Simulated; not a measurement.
Relaxation path of C3H12Si2 (intended: SMILES CC(C)([SiH3])[SiH3]) (positions of C1 and Si4 exchanged). Method: PBE0/def2-TZVP, restricted.

```xyz
17

C     -1.5116     0.9840    -0.1252
C     -0.0011    -0.1306     0.0052
C      0.0632    -1.0562    -1.2164
Si    -0.0796    -0.9559     1.2958
Si     1.5275     0.9661     0.0482
H     -0.9849    -1.6008     1.2922
H     -0.1265    -0.2923     2.1866
H      0.8126    -1.6114     1.3948
H      0.1203    -0.4657    -2.1567
H     -0.8396    -1.7029    -1.2640
H      0.9579    -1.7135    -1.1614
H     -2.7278     0.1585    -0.1614
H     -1.5654     1.8804     1.0394
H     -1.4292     1.7847    -1.3560
H      1.4590     1.8625     1.2120
H      2.7301     0.1262     0.1501
H      1.5952     1.7668    -1.1834
```
Charge 0, spin multiplicity 1.

Energy above the end point at the optimiser's evaluations (trial steps that it rejected included):

```
evaluation | kcal/mol
        1 | ############################## 320.16
        2 | ########## 107.41
        3 | ## 23.18
        4 |  2.10
        5 |  0.06
        6 |  0.01
        7 |  0.00
        8 |  0.00
```

Distances along the way (Å):

```tsv
evaluation	C1–H6	C1–H7	C1–H8	Si4–H12
1	2.99	2.98	3.80	3.22
2	3.07	3.05	3.92	3.11
3	3.15	3.14	4.01	3.02
5	3.23	3.25	4.07	2.99
6	3.22	3.25	4.08	2.99
8	3.22	3.24	4.08	2.99
```

Outcome: it is the intended molecule with like atoms exchanged; minimum (C2v). Another start of this set ends 27.2 kcal/mol lower at this level (C[Si](C)(C)[SiH3]; C3v).
